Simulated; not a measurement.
GaCl2(iPr) (C3H7Cl2Ga). Total charge 0; singlet. Geometry B3LYP-D4/def2-SVP, basis def2-TZVP.

```xyz
13

C    -0.041    0.238    0.417
C    -0.222    1.346   -0.627
C     1.394   -0.305    0.448
Cl   -2.726   -2.048    1.488
Cl   -1.336   -2.219   -1.872
Ga   -1.309   -1.246    0.065
H    -0.310    0.621    1.415
H    -1.236    1.777   -0.610
H    -0.032    0.977   -1.648
H     0.489    2.170   -0.439
H     2.109    0.513    0.649
H     1.539   -1.067    1.231
H     1.680   -0.756   -0.517
```

```
run  HOMO (eV)  LUMO (eV)
  A     -10.83       1.72
  B      -6.89      -2.02
  C      -7.15      -1.81
  D      -8.08      -1.24
  E     -10.20       0.47
```

Another isomer (singlet) lies 0.05 eV lower at PBE0-D4/def2-TZVP; other spin states weren't run for this one.

Question: The runs used HF, PBE, PBE0, r2SCAN, ωB97M-V. Estimate which is which.

Answer: A HF (100 % exact exchange); B PBE (0 % exact exchange); C r2SCAN (0 % exact exchange); D PBE0 (25 % exact exchange); E ωB97M-V (range-separated). Exact exchange lowers occupied and raises empty levels; among semilocal functionals meta-GGAs tend to open the gap a little, and such runs are hard to tell apart. The gap grows from 4.87 eV (PBE) to 12.55 eV (HF).

Timing: 5 timed runs behind this (inputs of 13 atoms) took 3.9 to 16 s of wall time each (median 7 s), on 4 threads of Arm Neoverse V1. Of these: PBE0-D4/def2-TZVP single point, 7 s; wB97M-V/def2-TZVP single point, 16 s. The times give a sense of scale, and aren't a controlled comparison. The hosts were shared, so the times are rough. The program was a development build.
